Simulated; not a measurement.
Input (SVWN5/def2-TZVPD):

Input:
```yaml
crystal:
  periodic: [false, false, false]
  atoms:
    - {symbol: C, position_ang: [0.55798013, -0.80249177, 0.02841444]}
    - {symbol: C, position_ang: [-0.70200109, -0.40341838, 0.06593373]}
    - {symbol: F, position_ang: [-1.74277738, -1.28535688, 0.18411089]}
    - {symbol: F, position_ang: [-1.29708299, 0.83279059, 0.00825950]}
    - {symbol: Cl, position_ang: [1.66016877, 0.66520926, -0.13514250]}
basis:
  gaussian:
    orbitals: def2-TZVPD
hamiltonian:
  xc: {name: SVWN5}
total_charge: -1
output: {forces: true}
```

End of the output:

```
WARN dft: RAYON_NUM_THREADS=4 ignored (pool sized by the plan → 4); use --threads N
Functional definition: SVWN5
integrals: 0.11 GiB planned
1022 factors; their error is unknown
mean field: 0.83 GiB planned
mean field evaluation 1: about -19930.7703 eV, gradient 6.6e1 eV
mean field evaluation 2: about -19862.9621 eV, gradient 1.4e2 eV
mean field evaluation 4: about -19939.2158 eV, gradient 1.8e1 eV
mean field evaluation 8: about -19939.9229 eV, gradient 4.2e-1 eV
mean field evaluation 16: about -19939.9124 eV, gradient 1.5e-3 eV
mean field -19939.91242994 eV, -732.7782660421 hartree, gradient 3.3e-5 eV, S^2 0.000000; 0 other end points of the search recorded, 0 dependent functions left out
the calculation of the forces begins
reference -19939.91248061 eV, -732.7782679043 hartree; 24, 24 occupied and 176, 176 virtual orbitals, 1022 factors
Total energy: -19939.91248061 eV, -732.7782679043 hartree
Atom 0 at     0.557980    -0.802492     0.028414 Å, force     0.356264     0.573243    -0.059979 eV/Å
Atom 1 at    -0.702001    -0.403418     0.065934 Å, force    -0.392737     0.072663     0.015417 eV/Å
Atom 2 at    -1.742777    -1.285357     0.184111 Å, force     0.382988     0.360739    -0.046092 eV/Å
Atom 3 at    -1.297083     0.832791     0.008259 Å, force     0.178673    -0.409414     0.020069 eV/Å
Atom 4 at     1.660169     0.665209    -0.135142 Å, force    -0.525188    -0.597232     0.070586 eV/Å
Dipole moment:    -0.413662     0.399299    -0.006987 e Å
```
